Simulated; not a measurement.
`CCCCl` + `[OH][AlH2]` → `[AlH2][O]CCCl` + CH₄  (substitution at a C–C bond)

Gas-phase electronic energies from the program, PBE0-D4/def2-TZVP geometries. CCSD(T)/CBS is the MP2 limit (def2-TZVPP, def2-QZVPP) plus CCSD(T) − MP2 in def2-TZVPP, frozen cores. This one scheme is used for every species. DFT in def2-TZVPP. B3LYP here is the variant with VWN-RPA as its local correlation; programs differ in this. HSE06 is defined as in plane-wave codes. One conformer a species, not always the lowest.

| level | ΔE (kJ/mol) | difference from CCSD(T)/CBS |
| --- | --- | --- |
| LDA (SPW92) | 40.3 | -2.8 |
| revPBE-D4 | 38.5 | -4.6 |
| BLYP-D4 | 31.4 | -11.7 |
| r2SCAN-D4 | 37.1 | -6.0 |
| B97M-V | 36.4 | -6.7 |
| PBE0-D4 | 39.8 | -3.3 |
| B3LYP-D4 | 33.3 | -9.8 |
| r2SCANh-D4 | 38.0 | -5.1 |
| r2SCAN0-D4 | 39.3 | -3.8 |
| HSE06-D4 | 39.6 | -3.5 |
| BHLYP-D4 | 33.6 | -9.5 |
| CAM-B3LYP-D4 | 33.7 | -9.4 |
| ωB97X-V | 37.1 | -6.0 |
| ωB97M-V | 39.3 | -3.8 |
| B2PLYP | 37.0 | -6.1 |
| PBE-QIDH | 43.0 | -0.1 |
| PBE | 37.8 | -5.3 |
| revPBE | 36.6 | -6.5 |
| BLYP | 30.9 | -12.2 |
| r2SCAN | 37.3 | -5.8 |
| PBE0 | 40.0 | -3.1 |
| B3LYP | 33.4 | -9.7 |
| r2SCANh | 38.3 | -4.8 |
| r2SCAN0 | 39.6 | -3.5 |
| HSE06 | 39.9 | -3.2 |
| BHLYP | 34.4 | -8.7 |
| CAM-B3LYP | 34.2 | -8.9 |
| LC-ωPBE | 40.8 | -2.3 |
| RPA@PBE/def2-TZVPP | 36.5 | -6.6 |
| HF/def2-SVP | 22.0 | -21.1 |
| MP2/def2-SVP | 36.3 | -6.8 |
| CCSD/def2-SVP | 30.8 | -12.3 |
| CCSD(T)/def2-SVP | 30.4 | -12.7 |
| MP2/def2-TZVPP | 45.9 | 2.8 |
| CCSD/def2-TZVPP | 40.3 | -2.8 |
| CCSD(T)/def2-TZVPP | 40.3 | -2.8 |
| MP2/def2-QZVPP | 47.4 | 4.3 |
| SCS-MP2/def2-QZVPP | 42.9 | -0.2 |
| HF/CBS(def2) | 30.4 | -12.7 |
| MP2/CBS(def2) | 48.6 | 5.5 |
| CCSD(T)/CBS | 43.1 | 0 |

Question: What do rigid-rotor, harmonic-oscillator terms from PBE0-D4/def2-TZVP frequencies (298.15 K, 1 bar) make of the CCSD(T)/CBS value? (Estimate.)

Answer: the program gave: ΔZPE = -4.7 kJ/mol, ΔH = +41.6 kJ/mol, ΔS = -10 J/(mol·K), ΔG = +44.7 kJ/mol. Modes under 50 cm⁻¹ make the entropy rough.

Largest T1 diagnostic among the species: 0.012.

At CCSD(T), def2-SVP lies −12.7 kJ/mol from the extrapolated value and def2-TZVPP −2.8 kJ/mol. From BLYP to BHLYP (50 % exact exchange), in def2-TZVPP and without D4, ΔE moves by +3.5 kJ/mol.

CCSD(T)/CBS has its own doubt, a few kJ/mol and more with outer-core shells, so smaller differences from it don't rank the levels.

Wall times of runs on species here (5 to 11 atoms): revPBE-D4/def2-TZVPP single point (4 runs), 0.25 to 3 s each; BHLYP-D4/def2-TZVPP single point (4 runs), 0.25 to 4.3 s each; r2SCAN-D4/def2-TZVPP single point (4 runs), 0.6 to 7.5 s each; r2SCAN0-D4/def2-TZVPP single point (4 runs), 0.5 to 7.5 s each; PBE0-D4/def2-TZVP relaxation (4 runs), 0.85 to 54 s each; PBE0-D4/def2-TZVP vibrational analysis (4 runs), 1.7 s to 3.3 min each. They ran on 2 to 4 threads of Arm Neoverse V1 (where recorded). Some hosts were shared, so the times are rough. The program was a development build.
